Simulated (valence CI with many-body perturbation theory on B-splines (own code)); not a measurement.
## Questions on No53+

Calculated by relativistic CI+MBPT: three valence electrons over a frozen Dirac-Fock core [Kr] 4d10, radial functions for each j: 7 s, 7 p, 7 d, 7 f, 4 g, 2 h, with the one-electron correlation potential Σ1, the two-electron term Σ2, the three-electron term Σ3, Breit, model QED; selected CI, second order for the rest, scaled by the run's own slope (own B-spline code, finite nucleus).

No measured spectrum was set against this ion. As an estimate, large intervals hold to a few tenths of a per cent, small ones and those within an open d or f shell to about a per cent. The list stops below the first excitations out of the core.

Levels are named by their leading jj configuration (3d3/2^4 stands for four electrons in 3d with j = 3/2), which in mixed levels can hold well under half, so a name can repeat and another be missing.

Rates and lifetimes use the calculated energies. Strong lines usually hold to 10 to 20 %, long lifetimes can be off by a factor of two.

Problem. What is the ground level?

Solution. (4f5/2^3) J=9/2, composition 58 % 4f3 4I° + 34 % 4f3 2H° + 6 % 4f3 2G°, g = 0.814.

Problem. Name the longest-lived excited levels whose lifetime is computed, and their main decay.

Solution. (4f5/2^3) J=5/2 at 14.25 eV lives 20.1 ms, mostly by M1 to (4f5/2^3) J=3/2. The lifetime of (4f5/2^3) J=3/2 is too uncertain to give, and may be longer.

Problem. How well does LS coupling describe the low levels?

Solution. Among the lowest 20 levels the leading LS term, summed over configurations, holds 50 % on average. For single configurations the figures are 50 % in LS and 96 % in jj coupling. Terms mix most in the J = 9/2 level at 28.91 eV, where the leading one holds 35 %.

Problem. What is the ionisation energy?

Solution. 3025.2 eV; NIST lists 2950 ± 150 eV (theoretical).

Timing: the calculation behind this took 41 s of wall time on one thread of Intel Xeon at 2.3 GHz. The host was shared with other jobs.
